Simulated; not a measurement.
This geometry of BH4N + CH4O (12 atoms, charge 0, multiplicity 1) is a first-order saddle point.

Method: RKS B3LYP/6-31G*.

```xyz
12
Properties=species:S:1:pos:R:3
B 0.028 0.327 0.282
N 0.009 -0.133 1.789
H -0.705 -0.803 2.057
H 0.898 -0.404 2.200
H 1.111 0.282 -0.235
H -0.911 -0.094 -0.347
O -0.275 1.845 0.755
C -1.471 2.492 0.326
H -2.347 1.839 0.436
H -1.610 3.402 0.917
H -1.365 2.762 -0.729
H -0.301 1.200 1.744
```

Problem. Which two structures does it join? (They come from a converged band through this point; their orientation in space is the band's.)

Solution. Bonds broken: O7–H12. Bonds formed: B1–O7, N2–H12. BH4N + CH4O becomes CH8BNO.

First end point:

```xyz
12
Properties=species:S:1:pos:R:3
B 0.201 -0.635 0.286
N 0.115 -0.424 1.668
H -0.745 -0.528 2.192
H 0.928 -0.295 2.257
H 1.271 -0.580 -0.240
H -0.805 -0.853 -0.322
O -0.225 2.590 0.649
C -1.602 2.855 0.450
H -2.112 2.058 -0.113
H -2.146 3.013 1.396
H -1.671 3.778 -0.134
H -0.149 1.738 1.109
```

Last end point:

```xyz
12
Properties=species:S:1:pos:R:3
B -0.058 0.494 0.147
N 0.144 0.131 1.840
H -0.707 0.293 2.381
H 0.423 -0.841 1.972
H 1.019 0.155 -0.293
H -0.999 -0.220 -0.151
O -0.266 1.900 0.068
C -1.568 2.402 0.220
H -2.300 1.839 -0.379
H -1.917 2.379 1.271
H -1.583 3.451 -0.102
H 0.875 0.732 2.221
```

Problem. How far does it lie above each of them?

Solution. 0.49 eV above the first and 1.03 eV above the second. This is the barrier of this one path; another mechanism may lie lower. The orbitals stay closed-shell, which can raise the energy where a bond breaks towards radicals; this wasn't checked here.

The run took 5.5 min on 1 thread of AMD EPYC 7R43 64-Core Processor (Zen 3), on a shared host, peak memory 0.16 GiB.
